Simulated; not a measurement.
C3H10AlS, doublet: at the start structure of a reaction step.

Input (in.yaml):

```yaml
crystal:
  periodic: [false, false, false]
  atoms:
    - {symbol: H, position_ang: [0.775356, -2.086327, -1.148559]}
    - {symbol: C, position_ang: [1.039687, -1.589698, -0.223988]}
    - {symbol: Al, position_ang: [-0.430603, 0.176076, -0.032777]}
    - {symbol: C, position_ang: [0.126707, 0.989196, 1.663515]}
    - {symbol: C, position_ang: [-0.243682, 1.058577, -1.771991]}
    - {symbol: S, position_ang: [-2.116663, -1.293841, 0.058900]}
    - {symbol: H, position_ang: [1.851382, -0.865593, -0.266635]}
    - {symbol: H, position_ang: [0.953878, -2.172418, 0.684013]}
    - {symbol: H, position_ang: [-0.562247, 1.794405, 1.940474]}
    - {symbol: H, position_ang: [0.140665, 0.274948, 2.491471]}
    - {symbol: H, position_ang: [1.124658, 1.432395, 1.588821]}
    - {symbol: H, position_ang: [0.771854, 1.433896, -1.931727]}
    - {symbol: H, position_ang: [-0.489207, 0.394214, -2.605068]}
    - {symbol: H, position_ang: [-0.917001, 1.920194, -1.834885]}
    - {symbol: H, position_ang: [-2.024983, -1.466227, 1.388436]}
basis:
  gaussian: {orbitals: "def2-QZVPP.json"}
magnetization: {spin_polarized: true, initial_magnetization: 1}
correlation: {method: mp2}
scf: {omitted_lower_state_checks: [cluster_reference]}
```

The basis file named in the input lies beside it (Basis Set Exchange, JSON).

Run by:

```bash
dft run in.yaml --threads 5 --pin off --events-out ev --progress --plain --max-ram 66560MiB --backend cuda --devices 0, --max-vram 37GiB
```

Output of the program:

```
Functional definition: HF
  name "HF"
  cite "Fock, Z. Phys. 61, 126 (1930) doi:10.1007/BF01340294"
  parent pbe
  exchange = exact_x
  correlation = 0
these checks for a lower state are left out or cut short: cluster_reference
3574 factors; integrals over basis functions are off by at most 1.1e-3 eV
mean field evaluation 1: about -20646.5580 eV, gradient 3.2e1 eV
mean field evaluation 2: about -20646.5603 eV, gradient 3.2e1 eV
mean field evaluation 4: about -20652.3538 eV, gradient 3.3e0 eV
mean field evaluation 8: about -20652.6753 eV, gradient 2.4e-1 eV
mean field evaluation 16: about -20649.9710 eV, gradient 5.3e0 eV
mean field -20652.67717656 eV, -758.9718873512 hartree, gradient 9.8e-7 eV, S^2 0.762969; 1 other end points of the search recorded, 0 dependent functions left out
13 core orbitals not correlated: weight in the atoms' cores, before any rotation towards them, 1.000 or more for the frozen orbitals, at most 0.000 for the correlated occupied ones
reference -20652.67717656 eV, -758.9718873512 hartree; 16, 15 occupied and 582, 583 virtual orbitals, 3574 factors
second order -22.93725180 eV of doubles, -0.00000000 eV of singles
Total energy: -20675.61442836 eV, -759.8148158073 hartree
Checks for a lower state left out: cluster_reference
```

The lines “mean field evaluation” count trial sets of orbitals through the whole run, from several starts and some on an approximate energy, so they need not fall steadily or lie above the final value.

Hardware: 5 CPU threads of an AMD EPYC 7R13 and a share of one NVIDIA H100, shared host. Wall time 12 s; peak host memory 1.3 GiB.
